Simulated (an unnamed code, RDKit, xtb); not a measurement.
Species: S2O, charge 0, multiplicity 1. SMILES: [O-][S+]=S

Atoms: S1, S2, O3. Bonds: S1-S2, S2-O3.

Optimised bond lengths (Å) and angles (degrees) at several levels: MMFF94 with RDKit; UFF with RDKit; GFN1-xTB with xtb; GFN2-xTB with xtb; HF/def2-TZVP with the unnamed code; PBE/def2-TZVP with the unnamed code; r2SCAN/def2-TZVP with the unnamed code.

```json
[
 {"coordinate": "S1-S2", "MMFF94": "2.060", "UFF": "1.550", "GFN1-xTB": "1.884", "GFN2-xTB": "1.909", "HF/def2-TZVP": "1.852", "PBE/def2-TZVP": "1.911", "r2SCAN/def2-TZVP": "1.894"},
 {"coordinate": "S2-O3", "MMFF94": "1.658", "UFF": "1.507", "GFN1-xTB": "1.469", "GFN2-xTB": "1.448", "HF/def2-TZVP": "1.415", "PBE/def2-TZVP": "1.480", "r2SCAN/def2-TZVP": "1.465"},
 {"coordinate": "S1-S2-O3", "MMFF94": "97.9", "UFF": "120.0", "GFN1-xTB": "117.2", "GFN2-xTB": "114.5", "HF/def2-TZVP": "117.7", "PBE/def2-TZVP": "118.0", "r2SCAN/def2-TZVP": "117.8"}
]
```
